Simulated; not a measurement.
Energy difference 2 R1 → P1, each structure at its B3LYP-D3(BJ)/def2-TZVP stationary point, reached from a drawn start (curvature not checked).
R1: N2 (SMILES N#N), charge 0, multiplicity 1.
P1, N4 (SMILES N#N.N#N) (charge 0, multiplicity 1):
```
atom    x (Å)    y (Å)    z (Å)
----  -------  -------  -------
N      0.0000   0.5454  -1.8000
N      0.0000  -0.5454  -1.8000
N     -0.5454   0.0000   1.8000
N      0.5454   0.0000   1.8000
```

P less R. No zero-point or thermal terms. One arrangement of each flexible species, with no search for the lowest. No counterpoise correction.

Correlated levels freeze the cores.

Run with an electronic-structure code. All values are computed, each at the level named.

Total energies in hartree:

```
structure  PBE/def2-TZVPPD  B3LYP/def2-TZVPPD  CCSD(T)/aug-cc-pVQZ
---------  ---------------  -----------------  -------------------
R1             -109.452323        -109.573800          -109.406997
P1             -218.904713        -219.147096          -218.814466
```

### Question
Work out the reaction energy at each level in kJ/mol (1 hartree = 2625.49964 kJ/mol), and say how far PBE/def2-TZVPPD lies from CCSD(T)/aug-cc-pVQZ.

### Answer
- PBE/def2-TZVPPD: (-218.904713) − 2 × (-109.452323) = -0.000067 hartree = -0.2 kJ/mol
- B3LYP/def2-TZVPPD: (-219.147096) − 2 × (-109.573800) = 0.000504 hartree = 1.3 kJ/mol
- CCSD(T)/aug-cc-pVQZ: (-218.814466) − 2 × (-109.406997) = -0.000472 hartree = -1.2 kJ/mol
PBE/def2-TZVPPD less CCSD(T)/aug-cc-pVQZ: 1.0 kJ/mol. CCSD(T)/aug-cc-pVQZ is the level counted from, the highest shown, and no exact or measured value.
